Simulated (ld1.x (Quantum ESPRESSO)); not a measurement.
**Dy: PAW pseudisation with PBEsol, scalar-relativistic reference atom.**

| Quantity | Value |
| --- | --- |
| Element | dysprosium |
| Generator | ld1.x (Quantum ESPRESSO) 7.5 |
| Type | PAW |
| Functional | PBEsol |
| Relativity | scalar-relativistic |
| Frozen core | [Kr] 4d10 |
| Valence charge | 20 |
| Reference configuration | 4f10 5s2 5p6 5d1 6s1 6p0 |
| Partial waves | 5s (bound): rcut 1.90, rcutus 2.55 bohr; 6s (bound): rcut 1.90, rcutus 2.55 bohr; 5p (bound): rcut 2.90, rcutus 3.10 bohr; 6p (bound, empty): rcut 2.90, rcutus 3.10 bohr; 5d (bound): rcut 3.15, rcutus 3.50 bohr; 5d channel at 1.4 Ry: rcut 3.15, rcutus 3.50 bohr; 4f (bound): rcut 0.80, rcutus 1.00 bohr; 4f channel at 0.3 Ry: rcut 0.80, rcutus 1.00 bohr |
| Local potential | all-electron potential smoothed inside 1.55 bohr (lloc = -1) |
| Core correction | a·sin(br)/r model core, default radius (ld1.x builds one for every PAW set, though the input has nlcc=.false.) |
| Augmentation charge | BESSEL, radius 0.85 bohr |

Results:

```
Configuration tests                       : test run stopped at test 1 of 7 (negative rho)
Lowest eigenvalue of the overlap operator : -0.88 (p channel); it is negative, so in a basis up to 400 Ry S is not positive definite and the file is unfit for use
```

The ghost test of this file was not conclusive. Its overlap operator is not positive definite in a basis up to 400 Ry (lowest eigenvalue s -0.04, p -0.88), so the file is unfit for use: the generalised eigenproblem breaks down once the basis is large enough, and its test numbers describe a broken file.

Generation and tests took about 2.4 s on one core of a shared server CPU.
